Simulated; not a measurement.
Results of a calculation; reference values are marked as such.
Species: the promethium ion Pm4+. Configuration: [Kr] 4d10 4f3 5s2 5p5.5 6s0.5 (fractional occupations, a model configuration).

Code: a radial shooting solver on a logarithmic mesh with Libxc functionals. Model: Dirac Kohn-Sham, HCTH/407, spin-unpolarised, spherical densities, finite nucleus; open shells fill j = l - 1/2 first; Fermi nuclear charge, rms radius 4.962 fm.

Energy parts (eV):
| part | energy |
|---|---|
| total | -272901.61 |
| kinetic | 295046.13 |
| electron-nucleus | -664574.43 |
| Hartree | 102991.67 |
| exchange-correlation | -6364.98 |

Orbitals (lengths in bohr, moments of r in powers of bohr; <r^-3> diverges for s and p1/2):
\begin{tabular}{lrrrrrrr}
orbital & occ. & eigenvalue (eV) & <1/r> & <r^-3> & <r^4> & <r^2> & small-component weight \\ \hline
1s1/2 & 2 & -45017.36 & 67.38 & - & 1.420e-06 & 0.0007323 & 5.13e-02 \\
2s1/2 & 2 & -7371.394 & 15.99 & - & 0.0002289 & 0.01150 & 1.12e-02 \\
2p1/2 & 2 & -6986.728 & 15.97 & - & 0.0001427 & 0.008389 & 1.13e-02 \\
2p3/2 & 4 & -6426.638 & 14.30 & 8410 & 0.0001824 & 0.009635 & 1.05e-02 \\
3s1/2 & 2 & -1654.363 & 5.805 & - & 0.009076 & 0.07742 & 3.51e-03 \\
3p1/2 & 2 & -1489.008 & 5.721 & - & 0.008333 & 0.07247 & 3.45e-03 \\
3p3/2 & 4 & -1376.233 & 5.300 & 1744 & 0.01002 & 0.07973 & 3.24e-03 \\
3d3/2 & 4 & -1088.269 & 5.174 & 290.1 & 0.007426 & 0.06433 & 3.12e-03 \\
3d5/2 & 6 & -1063.781 & 5.068 & 261.0 & 0.007864 & 0.06637 & 3.06e-03 \\
4s1/2 & 2 & -373.9870 & 2.427 & - & 0.2241 & 0.3930 & 1.11e-03 \\
4p1/2 & 2 & -310.7501 & 2.325 & - & 0.2569 & 0.4152 & 1.04e-03 \\
4p3/2 & 4 & -285.7656 & 2.185 & 387.7 & 0.3069 & 0.4539 & 9.69e-04 \\
4d3/2 & 4 & -181.3109 & 1.975 & 54.67 & 0.4412 & 0.5234 & 8.19e-04 \\
4d5/2 & 6 & -176.7963 & 1.940 & 48.64 & 0.4667 & 0.5383 & 8.00e-04 \\
4f5/2 & 3 & -55.1690 & 1.481 & 7.027 & 1.813 & 0.9068 & 4.92e-04 \\
4f7/2 & 0 & -54.5674 & 1.469 & 6.834 & 1.873 & 0.9217 & 4.86e-04 \\
5s1/2 & 2 & -87.9905 & 0.9840 & - & 6.103 & 2.065 & 2.67e-04 \\
5p1/2 & 2 & -69.3370 & 0.8917 & - & 8.943 & 2.472 & 2.25e-04 \\
5p3/2 & 3.5 & -65.1452 & 0.8457 & 65.04 & 10.64 & 2.699 & 2.08e-04 \\
5d3/2 & 0 & -38.7545 & 0.6555 & 6.480 & 30.13 & 4.414 & 1.32e-04 \\
5d5/2 & 0 & -38.2244 & 0.6462 & 5.773 & 31.68 & 4.529 & 1.29e-04 \\
6s1/2 & 0.5 & -32.1069 & 0.4349 & - & 131.9 & 9.811 & 6.93e-05 \\
6p1/2 & 0 & -26.8998 & 0.3880 & - & 201.7 & 12.17 & 5.72e-05 \\
6p3/2 & 0 & -26.0136 & 0.3749 & 13.97 & 226.6 & 12.93 & 5.45e-05 \\
\end{tabular}

The highest occupied level is 6s1/2 at -32.107 eV. The configuration is held as typed, so some empty levels lie below it. The density falls to 0.001 e/bohr^3 at r = 3.68 bohr. The electron density at the nucleus is 4.921e+05 e/bohr^3. Summed over all electrons, <r^2> = 36.26 bohr^2, which gives a Langevin (diamagnetic) susceptibility term of -28.7 x 10^-6 cm^3/mol.

Cost: the run behind this took 0.17 s on one thread (processor not recorded).
